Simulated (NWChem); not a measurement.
System: C2H6O2Si; SMILES O=CCO[SiH3]

NWChem printed, in part:

```
             Northwest Computational Chemistry Package (NWChem) 7.3.0
             --------------------------------------------------------

 CS  symmetry detected

                             Geometry "geometry" -> ""
                             -------------------------

 Output coordinates in angstroms (scale by  1.889725989 to convert to a.u.)

  No.       Tag          Charge          X              Y              Z
 ---- ---------------- ---------- -------------- -------------- --------------
    1 O                    8.0000    -0.78632967     2.35949359     0.00000000
    2 C                    6.0000     0.35249579     1.99326536     0.00000000
    3 C                    6.0000     0.80167031     0.55369608     0.00000000
    4 O                    8.0000    -0.27121916    -0.31894659     0.00000000
    5 Si                  14.0000    -0.15784585    -1.98319615     0.00000000
    6 H                    1.0000     1.21138184     2.71892779     0.00000000
    7 H                    1.0000     1.46361421     0.42670149     0.88478500
    8 H                    1.0000     1.46361421     0.42670149    -0.88478500
    9 H                    1.0000    -1.55051896    -2.49924715     0.00000000
   10 H                    1.0000     0.57857236    -2.45724107     1.21378200
   11 H                    1.0000     0.57857236    -2.45724107    -1.21378200

 Effective nuclear repulsion energy (a.u.)     221.5048211779

      Symmetry information
      --------------------

 Group name             Cs
 Group number              2
 Group order               2
 No. of unique centers     9

                                 NWChem DFT Module
                                 -----------------

 Summary of "ao basis" -> "ao basis" (spherical)
 ------------------------------------------------------------------------------
       Tag                 Description            Shells   Functions and Types
 ---------------- ------------------------------  ------  ---------------------
 O                          cc-pvdz                  6       14   3s2p1d
 C                          cc-pvdz                  6       14   3s2p1d
 Si                         cc-pvdz                  8       18   4s3p1d
 H                          cc-pvdz                  3        5   2s1p

      Symmetry analysis of basis
      --------------------------

        a'         71
        a"         33

            General Information
            -------------------
          SCF calculation type: DFT
          Wavefunction type:  closed shell.
          No. of atoms     :    11
          No. of electrons :    48
           Alpha electrons :    24
            Beta electrons :    24
          Charge           :     0
          Spin multiplicity:     1
          Use of symmetry is: on ; symmetry adaption is: on
          Maximum number of iterations: 150
          AO basis - number of functions:   104
                     number of shells:    50
          Convergence on energy requested:  1.00D-06
          Convergence on density requested:  1.00D-05
          Convergence on gradient requested:  5.00D-04

              XC Information
              --------------
                         B3LYP Method XC Potential
                     Hartree-Fock (Exact) Exchange  0.200
                        Slater Exchange Functional  0.800 local
                    Becke 1988 Exchange Functional  0.720 non-local
              Lee-Yang-Parr Correlation Functional  0.810
                  VWN I RPA Correlation Functional  0.190 local

             Grid Information
             ----------------
          Grid used for XC integration:  medium
          Radial quadrature: Mura-Knowles
          Angular quadrature: Lebedev.
          Tag              B.-S. Rad. Rad. Pts. Rad. Cut. Ang. Pts.
          ---              ---------- --------- --------- ---------
          O                   0.60       49          12.0       434
          C                   0.70       49          12.0       434
          Si                  1.10       88          12.0       590
          H                   0.35       45          13.0       434
          Grid pruning is: on
          Number of quadrature shells:   464
          Spatial weights used:  Erf1

      Superposition of Atomic Density Guess
      -------------------------------------

 Sum of atomic energies:        -516.69057636

      Non-variational initial energy
      ------------------------------

 Total energy =    -518.889257
 1-e energy   =   -1151.015818
 2-e energy   =     410.621740
 HOMO         =      -0.310374
 LUMO         =      -0.007646

      Symmetry analysis of molecular orbitals - initial
      -------------------------------------------------

  Numbering of irreducible representations:

     1 a'          2 a"

  Orbital symmetries:

     1 a'          2 a'          3 a'          4 a'          5 a'
     6 a'          7 a'          8 a'          9 a"         10 a'
    11 a'         12 a'         13 a'         14 a'         15 a'
    16 a"         17 a'         18 a'         19 a"         20 a'
    21 a"         22 a'         23 a"         24 a'         25 a"
    26 a'         27 a'         28 a"         29 a'         30 a'
    31 a'         32 a"         33 a'         34 a'

     ---------------------------------------------
      Total Density - Mulliken Population Analysis
     ---------------------------------------------

[...]
```

Level: B3LYP/cc-pVDZ. Structure relaxed at the PBE0/def2-SVP level. B3LYP is NWChem's, with the RPA form of VWN correlation.

Question: Which NWChem input produces such a log?

Answer: Several could match; the one computed here: the input that was run:
```
start job
memory heap 200 mb stack 900 mb global 1100 mb
geometry units angstroms noautoz
  O     -0.761919     2.393143     0.000000
  C      0.371530     2.010599     0.000000
  C      0.799986     0.564728     0.000000
  O     -0.285324    -0.292418     0.000000
  Si    -0.195861    -1.958124     0.000000
  H      1.240748     2.723853     0.000000
  H      1.460038     0.428241     0.884785
  H      1.460038     0.428241    -0.884785
  H     -1.595801    -2.454123     0.000000
  H      0.533674    -2.442695     1.213782
  H      0.533674    -2.442695    -1.213782
end
basis spherical
  * library cc-pvdz
end
dft
  xc b3lyp
  iterations 150
  mulliken
end
task dft energy
```
